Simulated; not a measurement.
Problem. Species: U72+. Configuration: [Ar] 3d2 (the NIST ground configuration). Method: scalar-relativistic Kohn-Sham, PBEsol, spin-polarised, spherical densities, finite nucleus; open shells are filled with parallel spins first (spin-orbit coupling, left out, can overturn this in heavy ions); Fermi nuclear charge, rms radius 5.8571 fm; computed with a radial shooting solver on a logarithmic mesh with Libxc functionals. Some entries of the table are withheld. Estimate them.

orbital,occ.,eigenvalue (eV),<1/r> (bohr^-1),<r^2> (bohr^2)
1s up,1,-121816.5,122.5,0.0002620
1s down,1,-121816.3,122.5,0.0002620
2s up,1,-27463.84,29.07,0.003863
2s down,1,-27449.84,29.08,0.003860
2p up,3,-23829.96,24.30,(1)
2p down,3,-23817.96,24.31,(2)
3s up,1,-10621.93,11.33,0.02265
3s down,1,-10604.45,11.31,0.02268
3p up,3,-9583.058,9.988,0.02353
3p down,3,-9565.994,9.974,0.02357
3d up,2,-8824.842,(3),0.01875
3d down,0,-8803.069,(4),0.01879

Solution. 
(1) 2p up <r^2> (bohr^2): 0.003433
(2) 2p down <r^2> (bohr^2): 0.003429
(3) 3d up <1/r> (bohr^-1): 9.273
(4) 3d down <1/r> (bohr^-1): 9.265

Run time: the run behind this took 0.13 s of wall time on one thread (processor not recorded).
